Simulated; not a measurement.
The numbers below are computed, except where a source is named.
Species: Ac. Configuration: [Rn] 6d1 7s2. Level of theory: scalar-relativistic Kohn-Sham, LDA (Slater exchange, Perdew-Wang correlation), spin-unpolarised, spherical densities, finite nucleus; Fermi nuclear charge, rms radius 5.6697 fm (a radial shooting solver on a logarithmic mesh with Libxc functionals).

Normalised radial functions P(r) = r R(r), r in bohr:

| r | 5p | 5d | 6d |
|---|---|---|---|
| 0.003524 | 0.0336 | 0.0006 | 0.0001 |
| 0.004931 | 0.0563 | 0.0014 | 0.0004 |
| 0.006845 | 0.0914 | 0.0034 | 0.0008 |
| 0.009579 | 0.1453 | 0.0080 | 0.0020 |
| 0.0133 | 0.2175 | 0.0181 | 0.0045 |
| 0.01861 | 0.3041 | 0.0405 | 0.0101 |
| 0.02604 | 0.3736 | 0.0857 | 0.0213 |
| 0.03614 | 0.3651 | 0.1645 | 0.0409 |
| 0.05058 | 0.1990 | 0.2852 | 0.0709 |
| 0.07021 | -0.1354 | 0.4101 | 0.1018 |
| 0.09825 | -0.4794 | 0.4411 | 0.1089 |
| 0.1375 | -0.4409 | 0.2243 | 0.0539 |
| 0.1909 | 0.1461 | -0.2391 | -0.0618 |
| 0.2671 | 0.7415 | -0.6293 | -0.1552 |
| 0.3737 | 0.4080 | -0.4198 | -0.0925 |
| 0.5188 | -0.6810 | 0.3716 | 0.1112 |
| 0.726 | -1.3374 | 1.0861 | 0.2530 |
| 1.008 | -0.9949 | 1.1023 | 0.1336 |
| 1.41 | -0.3651 | 0.6222 | -0.1933 |
| 1.973 | -0.0635 | 0.1996 | -0.4848 |
| 2.74 | -0.0048 | 0.0351 | -0.5725 |
| 3.834 | -0.0001 | 0.0026 | -0.4770 |
| 5.364 | 0.0000 | 0.0001 | -0.2983 |
| 7.447 | 0.0000 | 0.0000 | -0.1359 |
| 10.42 | 0.0000 | 0.0000 | -0.0389 |
| 14.47 | 0.0000 | 0.0000 | -0.0067 |
| 20.24 | 0.0000 | 0.0000 | -0.0005 |

5p: eigenvalue -175.13 eV, 3 radial nodes at r = 0.0624, 0.179, 0.427 bohr, <r> = 0.805 bohr, 90 % of the charge inside 1.15 bohr. 5d: eigenvalue -80.203 eV, 2 radial nodes at r = 0.163, 0.452 bohr, <r> = 0.961 bohr, 90 % of the charge inside 1.41 bohr. 6d: eigenvalue -2.378 eV, 3 radial nodes at r = 0.162, 0.440, 1.17 bohr, <r> = 3.54 bohr, 90 % of the charge inside 5.57 bohr.

Cost: the calculation behind this took 0.09 s (wall time) on one thread (processor not recorded).
